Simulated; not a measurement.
Results of a calculation; reference values are marked as such.
Kinetic energies: the exact non-interacting value of the Kohn-Sham orbitals and orbital-free approximations, as 100 (|E| - |E exact|)/|E exact|, negative where the magnitude is too small. Species: Re [Xe] 4f14 5d5 6s2; Hg [Hg]; Tc [Kr] 4d5 5s2. Code: a radial shooting solver on a logarithmic mesh with Libxc functionals. Model: non-relativistic Kohn-Sham, PBE, spin-polarised, spherical densities, point nucleus. Every spin shell is full or empty, so the densities are truly spherical. Functionals are evaluated on that one density, not self-consistently.

functional,Re,Hg,Tc
exact (hartree),15784.2,18408.3,4204.49
Thomas-Fermi,-4.75,-4.62,-5.53
von Weizsacker,-63.79,-64.60,-56.30
TF + vW,+31.46,+30.78,+38.17
TF + vW/9,-0.72,-0.69,-0.67
LC94,-0.01,+0.02,+0.08
APBEK,+0.02,+0.04,+0.14
revAPBEK,+0.16,+0.18,+0.34
Perdew 92,-0.72,-0.68,-0.66
Thakkar,-0.79,-0.78,-0.51
Pearson,-0.89,-0.84,-0.96
LKT,+16.29,+15.91,+20.36
PG1,+12.70,+12.40,+16.04
DePristo-Kress,-0.23,-0.20,-0.06

Cost: 3 timed runs behind this took 0.3 to 0.45 s of wall time each, on one thread (processor not recorded).
